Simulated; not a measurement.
Z-matrix (Å, degrees):
```
C
H 1 1.1283
H 1 1.1283 2 90.76
C 1 1.4415 2 110.46 3 -112.22
H 4 1.0904 1 121.75 2 49.44
C 4 1.4026 5 119.73 1 -180.00
N 6 1.3027 4 112.16 5 -180.00
C 7 1.3027 6 138.36 4 0.00
H 6 1.0933 7 121.18 8 180.00
H 8 1.0933 7 121.18 6 -180.00
C 8 1.4026 10 126.66 7 -180.00
H 11 1.0904 8 119.73 10 0.00
```
Charge +2, spin multiplicity 2.

Computed with frozen-core CCSD(T)/cc-pVTZ // PBE0-D4/def2-TZVP.

The HF energy is -246.53875 Ha and the MP2 correlation energy is -0.88269 Ha.

Question: Estimate the CCSD correlation energy, the (T) correction, the total energy and the T1 diagnostic.

Answer: 
```
Property                        Result
-----------------------  -------------
CCSD correlation energy    -0.94775 Ha
(T) correction             -0.05301 Ha
CCSD(T) total energy     -247.53951 Ha
T1 diagnostic                    0.061
```
